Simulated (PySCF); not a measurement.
Mg(H)(iPr) (C3H8Mg), SMILES C[CH](C)[MgH]. Heavy atoms are numbered as in [MgH:1][CH:3]([CH3:4])[CH3:5]. Hydrogens are named by the atom that carries them.

Geometry optimised at r2SCAN-D4/def2-SVP. The structure was generated by enumeration; whether it is a known compound was not checked.

Level of theory: PBE/def2-TZVP in PySCF.

ESP charges are fitted to the potential on shells at 1.4 to 2.0 van der Waals radii. Atomic charges (e), one atom of each kind:

```json
[
 {"atom": "Mg1 (MgH)", "meta-Löwdin": "1.07", "ESP fit": "0.58", "IAO": "1.19", "Mulliken": "0.36", "Löwdin": "0.49"},
 {"atom": "H on Mg1", "meta-Löwdin": "-0.49", "ESP fit": "-0.38", "IAO": "-0.55", "Mulliken": "-0.09", "Löwdin": "-0.18"},
 {"atom": "C3 (CH)", "meta-Löwdin": "-0.57", "ESP fit": "0.31", "IAO": "-0.66", "Mulliken": "-0.30", "Löwdin": "-0.49"},
 {"atom": "C4 (CH3)", "meta-Löwdin": "-0.34", "ESP fit": "-0.42", "IAO": "-0.42", "Mulliken": "-0.36", "Löwdin": "-0.34"},
 {"atom": "H on C3", "meta-Löwdin": "0.09", "ESP fit": "-0.11", "IAO": "0.11", "Mulliken": "0.11", "Löwdin": "0.15"},
 {"atom": "H on C4", "meta-Löwdin": "0.10", "ESP fit": "0.09", "IAO": "0.12", "Mulliken": "0.10", "Löwdin": "0.11"}
]
```
